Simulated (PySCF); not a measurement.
**Spin states and ions at one geometry of Pt(CO)2**

PySCF 2.14.0, RKS PBE0, Pt def2-SVP with ECP60, C def2-SVP, O def2-SVP; non-relativistic Hamiltonian with scalar-relativistic core potentials where named; density fitting; no spin-orbit coupling; singlets restricted, open shells unrestricted. The geometry is relaxed for charge 0, singlet, vacuum:

```xyz
5

Pt    0.0000    0.0000    0.0000
C     0.0000    0.0000    1.9132
O     0.0000    0.0000    3.0489
C     0.0000    0.0000   -1.9132
O     0.0000    0.0000   -3.0489
```

Energies count from the relaxed state; an electron taken off or put on is at rest in vacuum. Charges and spins are Mulliken's.

Task: Order these states by energy, lowest first.
A. charge 0, singlet, vacuum
B. charge 0, triplet, vacuum
C. charge +1, doublet, vacuum
D. charge -1, doublet, vacuum

Result: D (-0.58 eV), A (0.00 eV), B (2.88 eV), C (9.13 eV).

Task: How do charge and spin on the first atom follow?

Result: 
```
                     state  spin squared  charge on Pt1 (e)  spin on Pt1 (e)  dipole about the centre of mass (D)
 charge 0, singlet, vacuum          0.00              -0.27             0.00                                 0.00
 charge 0, triplet, vacuum          2.01               0.01             1.17                                 0.00
charge +1, doublet, vacuum          0.75               0.33             0.94                                 0.00
charge -1, doublet, vacuum          0.76              -0.78             0.20                                 0.00
```

With an electron taken off (doublet) the charges change, summed by element, by Pt +0.61 e, C +0.16 e, O +0.23 e. The vertical ionisation energy is 9.13 eV, against −ε(HOMO) = 7.09 eV of the relaxed state. The level lies 2.0 eV too high, as is usual for semilocal functionals and global hybrids, which keep a self-interaction error.

With an electron put on (doublet) the charges change, summed by element, by Pt -0.50 e, C -0.24 e, O -0.26 e. The vertical electron affinity is 0.58 eV, against −ε(LUMO) = 2.50 eV of the relaxed state. The basis has no diffuse functions, which an added electron needs. The added electron's level lies above zero.

Open shells may have lower solutions than those found.

A frequency check found unstable modes (2, the lowest at -28 cm⁻¹), so the relaxed geometry is a saddle point, or these are noise.

Timing: 5 timed runs behind this (inputs of 5 atoms) took 1.4 to 8.2 s of wall time each (median 2.1 s), on 2 threads of Arm Neoverse V2. The hosts were shared with other jobs, which can slow a run.
